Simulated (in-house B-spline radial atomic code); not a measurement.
Cm XCIII (Cm92+): [He] 2s2

Computed with a radial B-spline atomic code at the basis-set limit: Dirac-Hartree-Fock, average of configuration, Fermi nucleus of rms radius 5.81532 fm.

Z_r = [3n² - l(l+1)]/(2<r>); Z_e = n√(-2ε); the last column is Slater's effective charge. Values are occupation-weighted means over j. An effective charge above Z reflects the relativistic contraction of the inner shells.

```csv
shell,electrons,ε (eV),<r> (bohr),Z_r,Z_e,Slater
1s,2,-142660,0.01275,117.66,102.40,95.70
2s,2,-36104,0.05107,117.48,103.03,93.95
```

The least bound orbital is 2s1/2 at -36100 eV, and it is also the most diffuse (<r> = 0.05107 bohr).

For the 1s electron the small component carries 14.1 % of the norm, the zero-frequency Breit interaction raises the level by 421.3 eV, self-energy by 419.4 eV, and vacuum polarisation lowers it by 111.6 eV.

The density falls to 0.001 bohr⁻³ at 0.2149 bohr; Σ<r²> = 0.0067626 bohr² gives, by the non-relativistic formula and without the paramagnetism of open shells, a Langevin diamagnetic susceptibility of -0.005356×10⁻⁶ cm³/mol.

Cost: a run of the calculation behind this needed 0.16 s of wall time on one thread (processor not recorded).
